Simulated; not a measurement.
Values are calculated unless marked as measured or tabulated.
Rn3+, 83 electrons, occupied as [Hg] 6p3.

Level of theory: non-relativistic Kohn-Sham, r2SCAN, spin-polarised, spherical densities, point nucleus; open shells are filled with parallel spins first (spin-orbit coupling, left out, can overturn this in heavy ions); meta-GGA in the generalised Kohn-Sham scheme; relativity is left out, which matters for an element this heavy (a radial shooting solver on a logarithmic mesh with Libxc functionals).

Energy parts (hartree):
part                       energy
total                 -21869.0529
kinetic                21864.3588
electron-nucleus      -51879.5505
Hartree                 8537.1101
exchange-correlation    -390.9713

Orbitals (lengths in bohr, moments of r in powers of bohr; r(90%) holds 90 % of the orbital's charge):
orbital,occ.,eigenvalue (hartree),r(90%),<1/r>
1s up,1,-3211.360,0.0313,85.44
1s down,1,-3211.356,0.0313,85.44
2s up,1,-549.6601,0.113,20.21
2s down,1,-549.6597,0.113,20.21
2p up,3,-530.1746,0.101,20.23
2p down,3,-530.1719,0.101,20.23
3s up,1,-135.3483,0.269,7.911
3s down,1,-135.3474,0.269,7.911
3p up,3,-125.9919,0.261,7.862
3p down,3,-125.9898,0.261,7.862
3d up,5,-108.5492,0.236,7.796
3d down,5,-108.5469,0.236,7.796
4s up,1,-32.86884,0.569,3.528
4s down,1,-32.86524,0.569,3.528
4p up,3,-28.64222,0.578,3.441
4p down,3,-28.63802,0.578,3.441
4d up,5,-20.82288,0.594,3.273
4d down,5,-20.81822,0.594,3.273
4f up,7,-10.15992,0.623,2.995
4f down,7,-10.15486,0.623,2.995
5s up,1,-7.15802,1.22,1.557
5s down,1,-7.14746,1.22,1.555
5p up,3,-5.63716,1.30,1.461
5p down,3,-5.62758,1.30,1.460
5d up,5,-3.07007,1.56,1.235
5d down,5,-3.05484,1.54,1.241
6s up,1,-1.70210,2.81,0.6396
6s down,1,-1.57255,2.80,0.6501
6p up,3,-1.30657,3.14,0.5710
6p down,0,-1.17048,3.12,0.5773

The highest occupied level is 6p up at -35.554 eV. Spin moment in Bohr magnetons: 3. The spin density at the nucleus is -1.923 e/bohr^3 (1s -0.358, 2s 0.071, 3s 0.171, 4s 0.158, 5s 1.020, 6s -2.983).

Cost: the calculation behind this took 0.27 s of wall time on one thread (processor not recorded).
